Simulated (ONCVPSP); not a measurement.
## polonium (Po): ONCV pseudisation with PBE, scalar-relativistic reference atom.

Input for ONCVPSP 4.0.1:

```
# ATOM AND REFERENCE CONFIGURATION
# atsym  z   nc   nv     iexc    psfile
  Po 84.00   12    3        4      upf
#
#   n    l    f
    1    0    2.00
    2    0    2.00
    2    1    6.00
    3    0    2.00
    3    1    6.00
    3    2   10.00
    4    0    2.00
    4    1    6.00
    4    2   10.00
    4    3   14.00
    5    0    2.00
    5    1    6.00
    5    2   10.00
    6    0    1.00
    6    1    5.00
#
# PSEUDOPOTENTIAL AND OPTIMIZATION
# lmax
    2
#
#   l,   rc,      ep,       ncon, nbas, qcut
    0    1.50    0.00    4    7    4.60
    1    2.30    0.00    4    9    3.30
    2    1.10    0.00    4    8   10.10
#
# LOCAL POTENTIAL
# lloc, lpopt,  rc(5),   dvloc0
    4    5    0.85    3.00
#
# VANDERBILT-KLEINMAN-BYLANDER PROJECTORs
# l, nproj, debl
    0    1    2.40
    1    2    4.00
    2    3    1.40
#
# MODEL CORE CHARGE
# icmod, fcfact, rcfact
    0    0.00    0.00
#
# LOG DERIVATIVE ANALYSIS
# epsh1, epsh2, depsh
   -3.00    5.00    0.02
#
# OUTPUT GRID
# rlmax, drl
    6.00    0.01
#
# TEST CONFIGURATIONS
# ncnf
    4
# nvcnf
#   n    l    f
    3
    5    2   10.00
    6    0    2.00
    6    1    4.00
#
    3
    5    2   10.00
    6    0    2.00
    6    1    3.00
#
    3
    5    2   10.00
    6    0    2.00
    6    1    2.00
#
    3
    5    2   10.00
    6    0    2.00
    6    1    1.00
#
```

Command:

```bash
oncvpsp.x < Po.dat > Po.out
```

The program printed (shortened: citation, most of the input echo, consistency checks and plot data are left out):

```
ONCVPSP  (Optimized Norm-Conservinng Vanderbilt PSeudopotential)
scalar-relativistic version 4.0.1

#   n    l    f        energy (Ha)
    1    0    2.00    -3.4284296E+03
    2    0    2.00    -6.1881047E+02
    2    1    6.00    -5.2767958E+02
    3    0    2.00    -1.5023414E+02
    3    1    6.00    -1.2429947E+02
    3    2   10.00    -9.8703783E+01
    4    0    2.00    -3.4989987E+01
    4    1    6.00    -2.6497341E+01
    4    2   10.00    -1.6929045E+01
    4    3   14.00    -6.4260973E+00
    5    0    2.00    -6.3805529E+00
    5    1    6.00    -3.9646563E+00
    5    2   10.00    -1.2789208E+00
    6    0    1.00    -6.5728793E-01
    6    1    5.00    -2.3019391E-01

Reference configufation results
  iterations    22
  all-electron total energy (Ha)   -2.21922938D+04

Begin loop to  construct optimized pseudo wave functions
and semi-local pseudopoentials for all angular momenta

Calculating optimized projector #   1

 for l=   0

    Fraction of norm inside rc  0.202590
    Optimizing pswf for qcut=   4.61 a_B^-1,  ecut=  10.63 Ha

optimize: ERROR ps0norm > uunorm, code will stop
```

The run stopped because the continuity conditions at rc already need more norm inside rc than the all-electron wave has, so norm conservation cannot be met.

The run took about 0.21 s on one core of a shared server CPU.
